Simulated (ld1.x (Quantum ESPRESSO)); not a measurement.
## platinum (Pt): TM pseudisation with PBEsol, scalar-relativistic reference atom.

ld1.x (Quantum ESPRESSO) 7.5 input, shortened:

```
&input
   title='Pt', zed=78., rel=1, dft='PBESOL', iswitch=3,
   config='[Xe] 4f14 5d8 6s0 6p0'
 /
 &inputp
   pseudotype=2, tm=.true., lloc=0,
   nlcc=.true.
 /
4
5P  2  1   6.00   0.00  1.50  1.50  0.0
5D  3  2   8.00   0.00  2.00  2.00  0.0
4F  4  3  14.00   0.00  0.85  0.85  0.0
5S  1  0   2.00   0.00  0.90  0.90  0.0
 &test
   configts(1)='4f14 5s2 5p6 5d8 6s0 6p0'
 /
```

What the tests gave:

* Largest excitation error: -511 meV (all-electron minus pseudo) for 4f13 5s2 5p6 5d9 6s1 6p0, out of 7 test configurations

A Bessel basis up to 400 Ry misses an occupied level by 0.08 Ry, so cutoffs and ghosts were not judged.

Generation and tests took about 2.9 s on one core of a shared server CPU.
